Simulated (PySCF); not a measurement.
PySCF job for Zn(OMe)(NH2) (CH5NOZn), SMILES C[O][Zn][NH2], PBE/def2-TZVP. Geometry: PBE0-D3(BJ)/def2-SVP. The structure was generated by enumeration; whether it is a known compound was not checked. One conformer was computed; it need not be the lowest.

```python
import numpy as np
from pyscf import gto, scf, dft, lo
from pyscf.data import radii
from pyscf.prop.polarizability import rks as pol

mol = gto.M(
    atom='''
    Zn    0.05682745   -0.40865578   -0.00000000
    O     0.50699226    1.30490372    0.00000000
    C    -0.35043129    2.39265513    0.00000000
    H    -1.01319219    2.44148971   -0.89059536
    H     0.23707363    3.33064747   -0.00000001
    H    -1.01319218    2.44148971    0.89059537
    N    -0.10973755   -2.21336166    0.00000000
    H    -0.55035009   -2.62779120    0.81809969
    H    -0.55035009   -2.62779120   -0.81809968
    ''',
    basis='def2-TZVP',
    charge=0,
    spin=0,
    symmetry=True,
    max_memory=1600,
    verbose=4,
)
mf = dft.RKS(mol, xc='pbe').density_fit(auxbasis='def2-universal-jkfit')
mf.grids.level = 3
mf.conv_tol = 1e-10
mf.max_cycle = 100
mf.kernel()
mf.analyze()

# [left out here: the lines that compute and print the populations, bond orders and multipoles]
```

It prints:

```
PySCF version 2.14.0

[INPUT] verbose = 4
[INPUT] num. atoms = 9
[INPUT] num. electrons = 56
[INPUT] charge = 0
[INPUT] spin (= nelec alpha-beta = 2S) = 0
[INPUT] symmetry True subgroup None
[INPUT] Mole.unit = angstrom
[INPUT] Symbol           X                Y                Z      unit          X                Y                Z       unit  Magmom
[INPUT]  1 Zn     0.056827450000  -0.408655780000   0.000000000000 AA    0.107388316857  -0.772247503421   0.000000000000 Bohr   0.0
[INPUT]  2 O      0.506992260000   1.304903720000   0.000000000000 AA    0.958076518674   2.465910649726   0.000000000000 Bohr   0.0
[INPUT]  3 C     -0.350431290000   2.392655130000   0.000000000000 AA   -0.662219163578   4.521462906236   0.000000000000 Bohr   0.0
[INPUT]  4 H     -1.013192190000   2.441489710000  -0.890595360000 AA   -1.914655750648   4.613746887844  -1.682981318208 Bohr   0.0
[INPUT]  5 H      0.237073630000   3.330647470000  -0.000000010000 AA    0.448004232056   6.294011535776  -0.000000018897 Bohr   0.0
[INPUT]  6 H     -1.013192180000   2.441489710000   0.890595370000 AA   -1.914655731751   4.613746887844   1.682981337106 Bohr   0.0
[INPUT]  7 N     -0.109737550000  -2.213361660000   0.000000000000 AA   -0.207373915081  -4.182647352013   0.000000000000 Bohr   0.0
[INPUT]  8 H     -0.550350090000  -2.627791200000   0.818099690000 AA   -1.040010942730  -4.965805680542   1.545984356692 Bohr   0.0
[INPUT]  9 H     -0.550350090000  -2.627791200000  -0.818099680000 AA   -1.040010942730  -4.965805680542  -1.545984337794 Bohr   0.0

nuclear repulsion = 254.615093606191
point group symmetry = Cs
symmetry origin: [2.36215762e-09 3.37450956e-10 3.37451099e-10]
symmetry axis x: [ 1.00000000e+00  7.18581502e-10 -3.29179017e-09]
symmetry axis y: [ 7.18581503e-10 -1.00000000e+00  2.90238634e-10]
symmetry axis z: [3.29179017e-09 2.90238649e-10 1.00000000e+00]
num. orbitals of irrep A' = 112
num. orbitals of irrep A" = 59
number of shells = 69
number of NR pGTOs = 273
[...]
MO #105 (A' #71), energy= 2.33954488704442 occ= 0
MO #106 (A" #35), energy= 2.35107234934369 occ= 0
MO #107 (A' #72), energy= 2.39385475324673 occ= 0
MO #108 (A" #36), energy= 2.45239288131004 occ= 0
MO #109 (A" #37), energy= 2.4669165590929 occ= 0
MO #110 (A' #73), energy= 2.46740867953805 occ= 0
MO #111 (A' #74), energy= 2.6057451745278 occ= 0
MO #112 (A' #75), energy= 2.70090603500741 occ= 0
MO #113 (A' #76), energy= 2.7215537013314 occ= 0
MO #114 (A" #38), energy= 2.75712571770699 occ= 0
MO #115 (A' #77), energy= 2.8206498233064 occ= 0
MO #116 (A" #39), energy= 2.94287520517143 occ= 0
MO #117 (A' #78), energy= 3.01094887259649 occ= 0
MO #118 (A" #40), energy= 3.02342021708889 occ= 0
MO #119 (A' #79), energy= 3.05103745576116 occ= 0
MO #120 (A' #80), energy= 3.10178540867426 occ= 0
MO #121 (A" #41), energy= 3.18529900293178 occ= 0
MO #122 (A' #81), energy= 3.23471946309371 occ= 0
MO #123 (A' #82), energy= 3.3326527281966 occ= 0
MO #124 (A" #42), energy= 3.35304315363337 occ= 0
MO #125 (A' #83), energy= 3.45050003673764 occ= 0
MO #126 (A" #43), energy= 3.48093288015051 occ= 0
MO #127 (A' #84), energy= 3.51132163315918 occ= 0
MO #128 (A' #85), energy= 3.91666828975083 occ= 0
MO #129 (A' #86), energy= 3.99746846177011 occ= 0
MO #130 (A" #44), energy= 4.03078718035129 occ= 0
MO #131 (A' #87), energy= 4.04696244227656 occ= 0
MO #132 (A' #88), energy= 4.15161042479468 occ= 0
MO #133 (A' #89), energy= 4.18120281834839 occ= 0
MO #134 (A" #45), energy= 4.1875662843634 occ= 0
MO #135 (A" #46), energy= 4.23682270671711 occ= 0
MO #136 (A' #90), energy= 4.2644936570843 occ= 0
MO #137 (A' #91), energy= 4.36836171661329 occ= 0
MO #138 (A' #92), energy= 4.52988164334268 occ= 0
MO #139 (A" #47), energy= 4.56145912523468 occ= 0
MO #140 (A' #93), energy= 4.5951780870443 occ= 0
MO #141 (A' #94), energy= 4.64479878021113 occ= 0
MO #142 (A" #48), energy= 4.6512251436836 occ= 0
MO #143 (A" #49), energy= 4.73163017276972 occ= 0
MO #144 (A" #50), energy= 4.77680462304874 occ= 0
MO #145 (A' #95), energy= 4.78633617959169 occ= 0
MO #146 (A' #96), energy= 4.90983525631306 occ= 0
MO #147 (A" #51), energy= 5.09453085881628 occ= 0
MO #148 (A' #97), energy= 5.10858373989539 occ= 0
MO #149 (A" #52), energy= 5.23451750879186 occ= 0
MO #150 (A" #53), energy= 5.28528439500085 occ= 0
MO #151 (A' #98), energy= 5.30979551596043 occ= 0
MO #152 (A' #99), energy= 5.34684491812771 occ= 0
MO #153 (A' #100), energy= 5.53099265176726 occ= 0
MO #154 (A" #54), energy= 5.67977052889397 occ= 0
MO #155 (A' #101), energy= 5.74393285646174 occ= 0
MO #156 (A' #102), energy= 5.85133786664401 occ= 0
MO #157 (A" #55), energy= 6.26249848297103 occ= 0
MO #158 (A" #56), energy= 6.35599751199578 occ= 0
MO #159 (A' #103), energy= 6.35603268199744 occ= 0
MO #160 (A' #104), energy= 6.36254514215792 occ= 0
MO #161 (A" #57), energy= 6.36307931369608 occ= 0
MO #162 (A' #105), energy= 6.37022025977851 occ= 0
MO #163 (A' #106), energy= 6.40207411026912 occ= 0
MO #164 (A" #58), energy= 6.42886578580717 occ= 0
MO #165 (A' #107), energy= 6.50986019221121 occ= 0
MO #166 (A" #59), energy= 6.62859626810617 occ= 0
MO #167 (A' #108), energy= 6.87895643170497 occ= 0
MO #168 (A' #109), energy= 7.00423438894483 occ= 0
MO #169 (A' #110), energy= 22.0786027625593 occ= 0
MO #170 (A' #111), energy= 31.2694770860728 occ= 0
MO #171 (A' #112), energy= 43.2811444295937 occ= 0
 ** Mulliken pop on meta-lowdin orthogonal AOs  **
 ** Mulliken pop  **
pop of  0 Zn 1s           1.99998
pop of  0 Zn 2s           1.99970
pop of  0 Zn 3s           1.99926
pop of  0 Zn 4s           0.79233
pop of  0 Zn 5s           0.00849
pop of  0 Zn 6s           0.00082
pop of  0 Zn 2px          1.99996
pop of  0 Zn 2py          1.99996
pop of  0 Zn 2pz          1.99996
pop of  0 Zn 3px          1.99996
pop of  0 Zn 3py          1.99996
pop of  0 Zn 3pz          1.99996
pop of  0 Zn 4px          0.06125
pop of  0 Zn 4py          0.01538
pop of  0 Zn 4pz          0.03895
pop of  0 Zn 5px          0.00125
pop of  0 Zn 5py          0.01239
pop of  0 Zn 5pz          0.00241
pop of  0 Zn 6px          0.00013
pop of  0 Zn 6py          0.00052
pop of  0 Zn 6pz          0.00026
pop of  0 Zn 3dxy         1.98695
pop of  0 Zn 3dyz         1.99437
pop of  0 Zn 3dz^2        1.97271
pop of  0 Zn 3dxz         1.99777
pop of  0 Zn 3dx2-y2      1.93263
pop of  0 Zn 4dxy         0.00298
pop of  0 Zn 4dyz         0.00180
pop of  0 Zn 4dz^2        0.00048
pop of  0 Zn 4dxz         0.00051
pop of  0 Zn 4dx2-y2      0.00104
pop of  0 Zn 5dxy         0.00382
pop of  0 Zn 5dyz         0.00205
pop of  0 Zn 5dz^2        0.00144
pop of  0 Zn 5dxz         0.00173
pop of  0 Zn 5dx2-y2      0.00150
pop of  0 Zn 6dxy         0.00227
pop of  0 Zn 6dyz         0.00067
pop of  0 Zn 6dz^2        0.00023
pop of  0 Zn 6dxz         0.00006
pop of  0 Zn 6dx2-y2      0.00129
pop of  0 Zn 4f-3         0.00001
pop of  0 Zn 4f-2         0.00000
pop of  0 Zn 4f-1         0.00001
pop of  0 Zn 4f+0         0.00000
pop of  0 Zn 4f+1         0.00000
pop of  0 Zn 4f+2         0.00000
pop of  0 Zn 4f+3         0.00001
pop of  1 O 1s            1.99993
pop of  1 O 2s            1.71477
pop of  1 O 3s            0.00879
pop of  1 O 4s            0.00051
pop of  1 O 5s            0.00006
pop of  1 O 2px           1.68748
pop of  1 O 2py           1.46820
pop of  1 O 2pz           1.89282
pop of  1 O 3px           0.00867
pop of  1 O 3py           0.00532
pop of  1 O 3pz           0.01342
pop of  1 O 4px           0.00024
pop of  1 O 4py           0.00052
pop of  1 O 4pz           0.00001
pop of  1 O 3dxy          0.00389
pop of  1 O 3dyz          0.00039
pop of  1 O 3dz^2         0.00168
pop of  1 O 3dxz          0.00125
pop of  1 O 3dx2-y2       0.00140
pop of  1 O 4dxy          0.00042
pop of  1 O 4dyz          0.00014
pop of  1 O 4dz^2         0.00021
pop of  1 O 4dxz          0.00009
pop of  1 O 4dx2-y2       0.00016
pop of  1 O 4f-3          0.00015
pop of  1 O 4f-2          0.00002
pop of  1 O 4f-1          0.00018
pop of  1 O 4f+0          0.00011
pop of  1 O 4f+1          0.00008
pop of  1 O 4f+2          0.00005
pop of  1 O 4f+3          0.00021
pop of  2 C 1s            1.99985
pop of  2 C 2s            1.01135
pop of  2 C 3s            0.00421
pop of  2 C 4s            0.00128
pop of  2 C 5s            0.00010
pop of  2 C 2px           1.01503
pop of  2 C 2py           0.93168
pop of  2 C 2pz           1.12783
pop of  2 C 3px           0.00603
pop of  2 C 3py           0.00516
pop of  2 C 3pz           0.00349
pop of  2 C 4px           0.00023
pop of  2 C 4py           0.00083
pop of  2 C 4pz           0.00002
pop of  2 C 3dxy          0.00186
pop of  2 C 3dyz          0.00269
pop of  2 C 3dz^2         0.00098
pop of  2 C 3dxz          0.00180
pop of  2 C 3dx2-y2       0.00300
pop of  2 C 4dxy          0.00017
pop of  2 C 4dyz          0.00008
pop of  2 C 4dz^2         0.00012
pop of  2 C 4dxz          0.00019
pop of  2 C 4dx2-y2       0.00007
pop of  2 C 4f-3          0.00006
pop of  2 C 4f-2          0.00004
pop of  2 C 4f-1          0.00011
pop of  2 C 4f+0          0.00002
pop of  2 C 4f+1          0.00124
pop of  2 C 4f+2          0.00002
pop of  2 C 4f+3          0.00078
pop of  3 H 1s            0.90421
pop of  3 H 2s            0.00379
pop of  3 H 3s            0.00250
pop of  3 H 2px           0.00030
pop of  3 H 2py           0.00021
pop of  3 H 2pz           0.00057
pop of  4 H 1s            0.88548
pop of  4 H 2s            0.00433
pop of  4 H 3s            0.00259
pop of  4 H 2px           0.00039
pop of  4 H 2py           0.00046
pop of  4 H 2pz           0.00012
pop of  5 H 1s            0.90421
pop of  5 H 2s            0.00379
pop of  5 H 3s            0.00250
pop of  5 H 2px           0.00030
pop of  5 H 2py           0.00021
pop of  5 H 2pz           0.00057
pop of  6 N 1s            1.99989
pop of  6 N 2s            1.46509
pop of  6 N 3s            0.00713
pop of  6 N 4s            0.00089
pop of  6 N 5s            0.00011
pop of  6 N 2px           1.72141
pop of  6 N 2py           1.47115
pop of  6 N 2pz           1.22737
pop of  6 N 3px           0.03634
pop of  6 N 3py           0.01287
pop of  6 N 3pz           0.00240
pop of  6 N 4px           0.00459
pop of  6 N 4py           0.00077
pop of  6 N 4pz           0.00042
pop of  6 N 3dxy          0.00264
pop of  6 N 3dyz          0.00072
pop of  6 N 3dz^2         0.00126
pop of  6 N 3dxz          0.00210
pop of  6 N 3dx2-y2       0.00295
pop of  6 N 4dxy          0.00047
pop of  6 N 4dyz          0.00034
pop of  6 N 4dz^2         0.00008
pop of  6 N 4dxz          0.00001
pop of  6 N 4dx2-y2       0.00046
pop of  6 N 4f-3          0.00023
pop of  6 N 4f-2          0.00013
pop of  6 N 4f-1          0.00039
pop of  6 N 4f+0          0.00005
pop of  6 N 4f+1          0.00044
pop of  6 N 4f+2          0.00004
pop of  6 N 4f+3          0.00018
pop of  7 H 1s            0.76381
pop of  7 H 2s            0.00461
pop of  7 H 3s            0.00378
pop of  7 H 2px           0.00148
pop of  7 H 2py           0.00080
pop of  7 H 2pz           0.00046
pop of  8 H 1s            0.76381
pop of  8 H 2s            0.00461
pop of  8 H 3s            0.00378
pop of  8 H 2px           0.00148
pop of  8 H 2py           0.00080
pop of  8 H 2pz           0.00046
 [note: PySCF takes these on meta-Lowdin orbitals]
 ** Mulliken atomic charges  **
charge of    0Zn =      1.16077
charge of    1O =     -0.81116
charge of    2C =     -0.12028
charge of    3H =      0.08842
charge of    4H =      0.10664
charge of    5H =      0.08842
charge of    6N =     -0.96293
charge of    7H =      0.22506
charge of    8H =      0.22506
Dipole moment(X, Y, Z, Debye): -1.90020, -0.81183,  0.00000
Mulliken charges [ 0.3963 -0.3823 -0.1635  0.0966  0.1122  0.0966 -0.6169  0.2306  0.2306] spin [0. 0. 0. 0. 0. 0. 0. 0. 0.]
lowdin charges [ 0.3914 -0.1178 -0.4297  0.0981  0.1046  0.0981 -0.4489  0.1521  0.1521] spin [0. 0. 0. 0. 0. 0. 0. 0. 0.]
meta_lowdin charges [ 1.1608 -0.8112 -0.1203  0.0884  0.1066  0.0884 -0.9629  0.2251  0.2251] spin [0. 0. 0. 0. 0. 0. 0. 0. 0.]
IAO charges [ 1.3278 -0.8747 -0.1972  0.1112  0.1335  0.1112 -1.124   0.2561  0.2561] spin [0. 0. 0. 0. 0. 0. 0. 0. 0.]
bond order Zn1-O2: Mayer 1.004, Wiberg (Lowdin) 1.218
bond order Zn1-C3: Mayer 0.027, Wiberg (Lowdin) 0.176
bond order O2-C3: Mayer 1.004, Wiberg (Lowdin) 1.699
bond order C3-H4: Mayer 0.961, Wiberg (Lowdin) 0.935
bond order C3-H5: Mayer 0.960, Wiberg (Lowdin) 0.935
bond order C3-H6: Mayer 0.961, Wiberg (Lowdin) 0.935
bond order Zn1-N7: Mayer 1.126, Wiberg (Lowdin) 1.401
bond order N7-H8: Mayer 0.926, Wiberg (Lowdin) 0.981
bond order N7-H9: Mayer 0.926, Wiberg (Lowdin) 0.981
dipole / D [-1.9002 -0.8118  0.    ] traceless quadrupole (Buckingham) / D A [[-1.8834  1.881  -0.    ]
 [ 1.881  -1.3413 -0.    ]
 [-0.     -0.      3.2246]]
ESP charges [ 0.7431 -0.3481 -0.5264  0.1381  0.1996  0.1381 -0.9435  0.2996  0.2996]
Isotropic polarizability 51.7120758336
Polarizability anisotropy 31.7251919894
```

The run converged.

Cost: about 100 core-seconds (a rough figure).
